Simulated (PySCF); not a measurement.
# Bonding in Cu(AsMe3)(SiH3)

Species: Cu(AsMe3)(SiH3), C3H12AsCuSi (singlet state).
Geometry (PBE0-D3(BJ)/def2-SVP, Å), atoms numbered from 1 in this order:
```xyz
18
C3H12AsCuSi angstrom
Cu     0.0180    0.0036   -1.7413
As    -0.0095   -0.0057    0.6080
C      1.3237   -1.1048    1.4982
C      0.2613    1.6999    1.4994
C     -1.6387   -0.6248    1.4684
H      1.2109   -1.0479    2.5906
H      2.3275   -0.7591    1.2141
H      1.2112   -2.1477    1.1706
H      1.2292    2.1175    1.1902
H     -0.5299    2.3992    1.1950
H      0.2465    1.5790    2.5923
H     -2.4740    0.0234    1.1685
H     -1.8580   -1.6493    1.1372
H     -1.5344   -0.6056    2.5629
Si     0.0385    0.0276   -4.0399
H      1.3436    0.4547   -4.6683
H     -0.9728    0.9568   -4.6694
H     -0.2495   -1.3001   -4.6989
```

Bond orders from the PBE0/pcSseg-1 (pcSseg-2 on Cu) density (PySCF). Isolated species at its PBE0-D3(BJ)/def2-SVP geometry, gas phase. The calculation is non-relativistic, for arsenic too.

(1) Set the Mayer orders of the bonds beside their lengths.

(2) Sum the orders of all bonds at each heavy atom with more than one neighbour.

Answers

(1) 
| bond | length (Å) | Mayer order |
| --- | --- | --- |
| Cu1–As2 | 2.349 | 0.595 |
| Cu1–Si15 | 2.299 | 0.944 |
| As2–C3 | 1.944 | 1.044 |
| As2–C4 | 1.943 | 1.044 |
| As2–C5 | 1.944 | 1.044 |
| C3–H6 | 1.100 | 0.940 |
| C3–H7 | 1.099 | 0.945 |
| C3–H8 | 1.099 | 0.945 |
| C4–H9 | 1.099 | 0.945 |
| C4–H10 | 1.099 | 0.945 |
| C4–H11 | 1.100 | 0.940 |
| C5–H12 | 1.099 | 0.945 |
| C5–H13 | 1.099 | 0.945 |
| C5–H14 | 1.100 | 0.940 |
| Si15–H16 | 1.510 | 0.926 |
| Si15–H17 | 1.511 | 0.926 |
| Si15–H18 | 1.510 | 0.926 |

(2) Cu1 1.539, As2 3.727, C3 3.874, C4 3.874, C5 3.874, Si15 3.722. Orders between atoms that aren't bonded are not in these sums.

For a closed shell the Mayer order of atoms A and B is Σ (PS)μν (PS)νμ over the basis functions μ on A and ν on B, with P the density and S the overlap matrix.

The PBE0/pcSseg-1 Cu:pcSseg-2 NMR shielding run behind this (18 atoms in its input) took 3.8 min of wall time on one thread of Intel Xeon at 2.5 GHz, with a peak memory of 1.4 GiB. The host was shared with other jobs.
